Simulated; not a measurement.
Neutral bismuth, configuration [Hg] 6p3.

Method: scalar-relativistic Kohn-Sham, PBE, spin-polarised, spherical densities, point nucleus; open shells are filled with parallel spins first (spin-orbit coupling, left out, can overturn this in heavy ions); computed with a radial shooting solver on a logarithmic mesh with Libxc functionals.

Energy parts (eV):
| part | energy |
|---|---|
| total | -585883.48 |
| kinetic | 664838.73 |
| electron-nucleus | -1464837.92 |
| Hartree | 224853.57 |
| exchange-correlation | -10737.86 |

Orbitals (lengths in bohr, moments of r in powers of bohr):
| orbital | occ. | eigenvalue (eV) | <r^2> | <r> |
|---|---|---|---|---|
| 1s up | 1 | -90688.60 | 0.0003459 | 0.01578 |
| 1s down | 1 | -90688.57 | 0.0003459 | 0.01578 |
| 2s up | 1 | -16293.75 | 0.005240 | 0.06646 |
| 2s down | 1 | -16293.74 | 0.005240 | 0.06646 |
| 2p up | 3 | -13934.17 | 0.004486 | 0.06055 |
| 2p down | 3 | -13934.15 | 0.004486 | 0.06055 |
| 3s up | 1 | -3932.924 | 0.03368 | 0.1716 |
| 3s down | 1 | -3932.904 | 0.03368 | 0.1716 |
| 3p up | 3 | -3259.006 | 0.03501 | 0.1737 |
| 3p down | 3 | -3258.984 | 0.03501 | 0.1737 |
| 3d up | 5 | -2583.230 | 0.02902 | 0.1575 |
| 3d down | 5 | -2583.210 | 0.02902 | 0.1575 |
| 4s up | 1 | -902.5456 | 0.1603 | 0.3770 |
| 4s down | 1 | -902.5129 | 0.1603 | 0.3770 |
| 4p up | 3 | -681.8042 | 0.1841 | 0.4026 |
| 4p down | 3 | -681.7690 | 0.1841 | 0.4026 |
| 4d up | 5 | -429.8045 | 0.2059 | 0.4225 |
| 4d down | 5 | -429.7644 | 0.2059 | 0.4225 |
| 5s up | 1 | -157.5695 | 0.7730 | 0.8308 |
| 5s down | 1 | -157.4740 | 0.7730 | 0.8309 |
| 4f up | 7 | -152.3405 | 0.2322 | 0.4410 |
| 4f down | 7 | -152.2942 | 0.2321 | 0.4410 |
| 5p up | 3 | -95.6377 | 1.014 | 0.9485 |
| 5p down | 3 | -95.5434 | 1.012 | 0.9478 |
| 5d up | 5 | -26.9666 | 1.786 | 1.241 |
| 5d down | 5 | -26.6570 | 1.746 | 1.229 |
| 6s up | 1 | -14.9687 | 5.411 | 2.187 |
| 6s down | 1 | -13.4150 | 5.278 | 2.157 |
| 6p up | 3 | -5.1789 | 10.49 | 3.016 |
| 6p down | 0 | -3.3587 | 11.01 | 3.073 |

The highest occupied level is 6p up at -5.179 eV. Spin moment in Bohr magnetons: 3.

Run time: the run behind this took 0.38 s of wall time on one thread (processor not recorded).
